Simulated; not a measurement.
Values are calculated unless marked as measured or tabulated.
Ionisation ladder of bismuth, from Bi XXIII to Bi XLIV. Each ion is in the ground configuration listed by NIST, and IE = E(next ion) - E(this ion). Code: a radial shooting solver on a logarithmic mesh with Libxc functionals. Model: Dirac Kohn-Sham, BLYP, spin-unpolarised, spherical densities, finite nucleus; open shells fill j = l - 1/2 first; Fermi nuclear charge, rms radius 5.5211 fm.

species          configuration  E (hartree)  IE, Delta-SCF (eV)  -e(HOMO) (eV)   HOMO  IE, NIST (eV)    kind  error (eV)
Bi XXIII    [Kr] 4d10 4f13 5s2  -21382.6832              651.29         636.13  5s1/2            660  theory        -8.7
Bi XXIV     [Kr] 4d10 4f13 5s1  -21358.7488              681.81         666.49  5s1/2            690  theory        -8.2
Bi XXV          [Kr] 4d10 4f13  -21333.6927              777.60         752.28  4f7/2            750  theory       +27.6
Bi XXVI         [Kr] 4d10 4f12  -21305.1164              829.04         803.13  4f7/2            810  theory       +19.0
Bi XXVII        [Kr] 4d10 4f11  -21274.6495              881.66         855.16  4f7/2            870  theory       +11.7
Bi XXVIII       [Kr] 4d10 4f10  -21242.2492              935.43         908.35  4f7/2            930  theory        +5.4
Bi XXIX          [Kr] 4d10 4f9  -21207.8729              990.33         962.69  4f7/2            990  theory        +0.3
Bi XXX           [Kr] 4d10 4f8  -21171.4789              1046.4         1018.2  4f7/2           1060  theory       -13.6
Bi XXXI          [Kr] 4d10 4f7  -21133.0259              1103.5         1074.7  4f7/2           1120  theory       -16.5
Bi XXXII         [Kr] 4d10 4f6  -21092.4735              1169.6         1140.0  4f5/2           1180  theory       -10.4
Bi XXXIII        [Kr] 4d10 4f5  -21049.4933              1229.3         1199.2  4f5/2           1250  theory       -20.7
Bi XXXIV         [Kr] 4d10 4f4  -21004.3171              1290.1         1259.5  4f5/2           1310  theory       -19.9
Bi XXXV          [Kr] 4d10 4f3  -20956.9053              1352.0         1320.9  4f5/2           1380  theory       -28.0
Bi XXXVI         [Kr] 4d10 4f2  -20907.2186              1415.0         1383.3  4f5/2           1440  theory       -25.0
Bi XXXVII        [Kr] 4d10 4f1  -20855.2183              1479.0         1446.8  4f5/2           1500  theory       -21.0
Bi XXXVIII           [Kr] 4d10  -20800.8660              1783.8         1753.7  4d5/2           1784  theory        -0.2
Bi XXXIX              [Kr] 4d9  -20735.3109              1844.5         1814.1  4d5/2           1840  theory        +4.5
Bi XL                 [Kr] 4d8  -20667.5259              1905.8         1875.1  4d5/2           1902  theory        +3.8
Bi XLI                [Kr] 4d7  -20597.4894              1967.6         1936.6  4d5/2           1967  theory        +0.6
Bi XLII               [Kr] 4d6  -20525.1800              2030.1         1998.8  4d5/2           2029  theory        +1.1
Bi XLIII              [Kr] 4d5  -20450.5766              2093.1         2061.5  4d5/2           2090  theory        +3.1
Bi XLIV               [Kr] 4d4  -20373.6584              2192.3         2159.9  4d3/2           2190  theory        +2.3

Reference values: NIST Atomic Spectra Database (exp. = measured, semi-emp. = semi-empirical, theory = theoretical value adopted there). The ionisation energy per charge of the ion left behind rises most, in proportion, at Bi XXXVIII ([Kr] 4d10), from 39.973 to 46.943 eV. Spin polarisation and multiplet splitting are left out, so open shells lie too high by an amount that depends on their filling.

Beside tabulated values, note that spin-unpolarised runs miss the spin-polarisation part of the exchange energy of open shells.

Cost: 23 timed runs behind this needed 0.09 to 0.12 s of wall time each (median 0.11 s), on one thread (processor not recorded).
